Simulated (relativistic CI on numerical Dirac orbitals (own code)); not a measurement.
One change at a time: Db VII

Base calculation: Dirac-Coulomb-Breit CI, separate exchange-only KLI orbitals for each configuration, QED by a radiative potential, unscaled Slater integrals.

Configurations in the expansion (outside the closed core [Xe] 4f14 5d10): 5f13 6s2 6p6, 5f14 6s2 6p5, 5f13 6s2 6p5 6d, 5f12 6s2 6p6 6d, 5f12 6s2 6p6 7s, 5f13 6s2 6p5 6f, 5f12 6s2 6p6 5g, 5f13 6s2 6p5 7s, 5f12 6s2 6p6 7p, 5f13 6s 6p6 6d, 5f13 6s2 6p5 6g, 5f13 6s2 6p5 7p, 5f14 6s 6p6. Double excitations out of closed p, d and f shells are left out; levels of such configurations are missing from the list, as are those of other unlisted configurations, and high levels can miss mixing partners.

The lowest level and the first level of each name with at least 55 % of one term (blank where a level has no safe partner in the second run):

| Level | Base (cm⁻¹) | Shift (cm⁻¹) |
| --- | --- | --- |
| 5f13 6s2 6p6 2F°_7/2 | 0.0 | 0.0 |
| 5f13 6s2 6p6 2F°_5/2 | 26282.6 | +842.3 |
| 5f14 6s2 6p5 2P°_3/2 | 58621.9 | +2077.1 |
| 5f12 6s2 6p6 6d 4F_9/2 | 226160.1 | -1928.5 |
| 5f12 6s2 6p6 6d 4G_11/2 | 234995.0 | -1917.3 |
| 5f12 6s2 6p6 6d 4K_17/2 | 248726.9 | -1542.7 |
| 5f12 6s2 6p6 6d 2D_3/2 | 248922.0 | -1923.4 |
| 5f12 6s2 6p6 6d 4I_15/2 | 255126.1 | -1476.9 |
| 5f14 6s2 6p5 2P°_1/2 | 263267.9 | +4675.3 |
| 5f12 6s2 6p6 6d 4D_1/2 | 273541.6 | -1224.1 |
| 5f12 6s2 6p6 6d 4K_15/2 | 275256.8 | -707.7 |

At this charge configurations can still be misplaced by up to about 7 % of their energy. Levels and lines within the n = 5 or 6 shells can be off by up to 10 % or somewhat more, and those that change n by about 2 %, since core polarisation is missing. Levels that differ in their count of f electrons can be misplaced by several ten thousand cm⁻¹, since the correlation energy of f electrons is missing or only estimated; rates across such gaps can be off by orders of magnitude.

**Question.** One thing was changed in a second run, which moved the levels as shown. Which?
A. configuration mixing switched off
B. QED terms removed
C. Breit term removed

**Answer.** C. Breit term removed. The Breit term mainly narrows fine-structure intervals, so removing it widens them.

LS names give the leading component of a level, which can be under half, so a name can repeat, a term be missing and a line seem to break the LS rules.

Cost: of two timed runs behind this, the shorter took 1.3 s of wall time and the longer 1.4 s, on one thread of Intel Xeon 6975P-C (Granite Rapids). The hosts were shared with other jobs, which can slow a run.
